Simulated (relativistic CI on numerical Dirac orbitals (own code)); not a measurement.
## Rn³⁶⁺: computed level list

Method of calculation: Dirac-Coulomb-Breit CI, separate exchange-only KLI orbitals for each configuration, a model potential for QED, unscaled Slater integrals (own radial code, finite nucleus).

Configurations in the expansion (outside the closed core [Ar] 3d10): 4s²4p⁶4d¹⁰4f⁴, 4s²4p⁶4d¹⁰4f³5s, 4s²4p⁵4d¹⁰4f⁵, 4s²4p⁶4d¹⁰4f²5s², 4s²4p⁶4d¹⁰4f²5s5p, 4s²4p⁶4d¹⁰4f³5d, 4s4p⁶4d¹⁰4f⁵, 4s²4p⁶4d¹⁰4f²5p², 4s²4p⁶4d⁹4f³5s², 4s²4p⁶4d¹⁰4f³6s. Levels of other configurations are missing.

The lowest level is 4s²4p⁶4d¹⁰4f⁴ ⁵I4, with 60 % of that term; Hund's rules for 4s²4p⁶4d¹⁰4f⁴ give ⁵I with J = 4, in agreement.

| No. | Configuration | Term | J | E (eV) | % | Landé g | Lifetime (s) |
| --- | --- | --- | --- | --- | --- | --- | --- |
| 1 | 4s²4p⁶4d¹⁰4f⁴ | ⁵I | 4 | 0.0000 | 60 | 0.702 |  |
| 2 | 4s²4p⁶4d¹⁰4f⁴ | ³F | 2 | 5.7116 | 31 | 0.886 | 1.92e+01 |
| 3 | 4s²4p⁶4d¹⁰4f⁴ | ⁵I | 5 | 6.2283 | 81 | 0.923 | 1.73e-04 |
| 4 | 4s²4p⁶4d¹⁰4f⁴ | ⁵I | 6 | 9.7629 | 60 | 1.007 | 9.95e-04 |
| 5 | 4s²4p⁶4d¹⁰4f⁴ | ³G | 4 | 10.1536 | 25 | 0.984 | 1.48e-04 |
| 6 | 4s²4p⁶4d¹⁰4f⁴ | ⁵F | 1 | 10.7020 | 68 | 0.192 | 5.52e-04 |
| 7 | 4s²4p⁶4d¹⁰4f⁴ | ³K | 7 | 11.3360 | 37 | 1.030 | 1.77e-02 |
| 8 | 4s²4p⁶4d¹⁰4f⁴ | ⁵F | 3 | 12.1281 | 39 | 1.024 | 4.09e-04 |
| 9 | 4s²4p⁶4d¹⁰4f⁴ | ³K | 8 | 12.3451 | 29 | 1.042 | 1.32e-01 |
| 10 | 4s²4p⁶4d¹⁰4f⁴ | ⁵G | 2 | 12.5294 | 47 | 0.711 | 4.29e-04 |
| 11 | 4s²4p⁶4d¹⁰4f⁴ | ⁵G | 3 | 13.1137 | 47 | 1.016 | 1.58e-04 |
| 12 | 4s²4p⁶4d¹⁰4f⁴ | ⁵S | 2 | 13.5612 | 35 | 1.459 | 8.05e-04 |
| 13 | 4s²4p⁶4d¹⁰4f⁴ | ³G | 5 | 15.4373 | 29 | 1.117 | 3.88e-04 |
| 14 | 4s²4p⁶4d¹⁰4f⁴ | ³P | 0 | 15.6999 | 50 |  | 1.67e-01 |
| 15 | 4s²4p⁶4d¹⁰4f⁴ | ³K | 6 | 16.2238 | 55 | 0.946 | 7.47e-05 |
| 16 | 4s²4p⁶4d¹⁰4f⁴ | ⁵F | 4 | 17.4855 | 50 | 1.210 | 2.57e-04 |
| 17 | 4s²4p⁶4d¹⁰4f⁴ | ⁵I | 7 | 17.6503 | 50 | 1.031 | 1.30e-04 |
| 18 | 4s²4p⁶4d¹⁰4f⁴ | ⁵I | 8 | 18.8679 | 41 | 1.070 | 1.77e-04 |
| 19 | 4s²4p⁶4d¹⁰4f⁴ | ⁵G | 4 | 20.1070 | 49 | 1.008 | 6.38e-05 |
| 20 | 4s²4p⁶4d¹⁰4f⁴ | ⁵F | 2 | 20.5994 | 42 | 1.106 | 8.51e-05 |
| 21 | 4s²4p⁶4d¹⁰4f⁴ | ³G | 3 | 20.8583 | 47 | 0.925 | 8.89e-05 |
| 22 | 4s²4p⁶4d¹⁰4f⁴ | ⁵D | 1 | 20.8771 | 75 | 1.479 | 2.87e-04 |
| 23 | 4s²4p⁶4d¹⁰4f⁴ | ³F | 4 | 21.0771 | 29 | 1.131 | 2.46e-04 |
| 24 | 4s²4p⁶4d¹⁰4f⁴ | ⁵G | 5 | 21.1215 | 27 | 1.095 | 1.07e-04 |
| 25 | 4s²4p⁶4d¹⁰4f⁴ | ⁵F | 5 | 21.4428 | 45 | 1.159 | 2.23e-04 |
| 26 | 4s²4p⁶4d¹⁰4f⁴ | ³F | 2 | 21.4715 | 30 | 1.184 | 1.13e-04 |
| 27 | 4s²4p⁶4d¹⁰4f⁴ | ³P | 1 | 21.8128 | 64 | 1.042 | 1.18e-04 |
| 28 | 4s²4p⁶4d¹⁰4f⁴ | ⁵G | 6 | 22.3551 | 36 | 1.161 | 5.16e-04 |
| 29 | 4s²4p⁶4d¹⁰4f⁴ | ⁵D | 3 | 22.5439 | 28 | 1.244 | 2.88e-04 |
| 30 | 4s²4p⁶4d¹⁰4f⁴ | ³M | 9 | 22.6194 | 68 | 1.038 | 1.81e-04 |

Energies count from the lowest computed level; lifetimes are radiative, by E1, M1, E2, M2 decay to levels of this space only.

The mean weight of the leading LS term, summed over parents, in these 30 levels is 46 %, and that of the leading jj configuration (from the same eigenvectors) 81 %, so jj coupling describes them better and the LS labels are nominal.

At this charge energies of transitions that change n are usually good to better than 1 %, and those within a shell (Δn = 0) to a few per cent. Terms inside the open d or f shell come out 10 to 20 % too wide with unscaled integrals.

LS names give the leading component of a level, which can be under half, so a name can repeat, a term be missing and a line seem to break the LS rules.

Time and hardware: the calculation behind this took 2.5 s on one thread (processor not recorded).
